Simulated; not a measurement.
Results of a calculation; reference values are marked as such.
Tm III, 67 electrons, occupied as [Xe] 4f12.5 6p0.5 (fractional occupations, a model configuration).

Level of theory: scalar-relativistic Kohn-Sham, PBE, spin-unpolarised, spherical densities, finite nucleus; Fermi nuclear charge, rms radius 5.2256 fm (a radial shooting solver on a logarithmic mesh with Libxc functionals).

Energy parts (eV):
total: -369126.84
kinetic: 401129.78
electron-nucleus: -905888.43
Hartree: 143374.47
exchange-correlation: -7742.66

Orbitals (lengths in bohr, moments of r in powers of bohr; <r^-3> diverges for s and p1/2):
| orbital | occ. | eigenvalue (eV) | <r^-3> |
|---|---|---|---|
| 1s | 2 | -59295.08 | - |
| 2s | 2 | -10020.99 | - |
| 2p | 6 | -8851.384 | 15130 |
| 3s | 2 | -2267.810 | - |
| 3p | 6 | -1913.518 | 3280 |
| 3d | 10 | -1475.804 | 433.2 |
| 4s | 2 | -462.7804 | - |
| 4p | 6 | -346.3026 | 742.4 |
| 4d | 10 | -191.5260 | 82.51 |
| 5s | 2 | -71.9861 | - |
| 5p | 6 | -44.9790 | 94.11 |
| 4f | 12.5 | -22.5808 | 11.77 |
| 6p | 0.5 | -11.7563 | 11.29 |

The highest occupied level is 6p at -11.756 eV. Summed over all electrons, <r^2> = 43.57 bohr^2, which gives a Langevin (diamagnetic) susceptibility term of -34.5 x 10^-6 cm^3/mol. The electron density at the nucleus is 1.002e+06 e/bohr^3 (large components only).

Run time: the run behind this needed 0.21 s of wall time on one thread (processor not recorded).
